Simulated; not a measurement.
## Isomers

Structures of C$_{2}$H$_{4}$BS (charge -1), singlet, relaxed at PBE0-D4/def2-TZVPD (vibrations not checked; lower isomers may exist, and structures with a doubtful reference or unclear bonds are left out). Basis: def2-TZVPPD; cores frozen in the correlated methods. B3LYP uses VWN-RPA correlation.

Q: Rank them by CCSD(T) energy, lowest first, and give each one's height above the lowest. Links in brackets join atoms within 1.22 times the sum of their covalent radii (1.1 for two metals). (Judge from chemistry; the value comes from the calculation.)
A.
C₂H₄BS ([CH][C][BH2][SH]), total charge -1
```
8
angstrom
B 0.3870 1.2126 -0.0405
C -0.5680 -0.0088 0.2003
C -1.3109 -0.9471 0.4081
S 2.1168 0.6473 -0.7656
H -0.0593 1.9517 -0.9042
H 0.5596 1.8326 0.9969
H -1.9550 -1.7763 0.5803
H 2.5337 -0.1242 0.2526
```
B.
C₂H₄BS ([CH2][C]1[BH2][S]1), total charge -1
```
8
angstrom
B 0.4354 1.2550 0.0459
C 0.0727 -0.2363 -0.0936
C -0.7400 -1.2710 0.1176
S 1.6184 -0.0720 -0.9045
H -0.0886 2.0687 -0.6854
H 0.8878 1.6648 1.0940
H -1.6730 -1.1336 0.6607
H -0.5129 -2.2754 -0.2347
```
C.
C₂H₄BS ([BH2][S][C][CH2]), total charge -1
```
8
angstrom
B -0.3353 1.4662 0.7713
S 0.9428 1.0419 -0.3392
C 1.2469 -0.7164 -0.3901
C 0.1784 -1.4586 -0.7101
H -0.9619 0.6351 1.3697
H -0.5101 2.6415 0.9784
H 0.2652 -2.5471 -0.7522
H -0.8260 -1.0626 -0.9278
```

A: By the calculation: B (0.0 kJ/mol), A (18.4 kJ/mol), C (164.4 kJ/mol). Heights count from the lowest.

Q: Do PBE-D4, r2SCAN-D4, PBE0-D4, B3LYP-D4, wB97M-V, HF, MP2 give the same order? (Judge from chemistry; the calculation decides.)

A: Computed: All do.

T1 diagnostic: at most 0.023.

For scale, one of the runs: CCSD(T)/def2-TZVPPD, 230 basis functions, launched by `dft run in.yaml --threads 2 --pin off --events-out ev --progress --plain --max-ram 4352MiB`. Hardware: 2 CPU threads of an Arm Neoverse N1, shared host. Wall time 3.3 min; peak host memory 3.8 GiB.
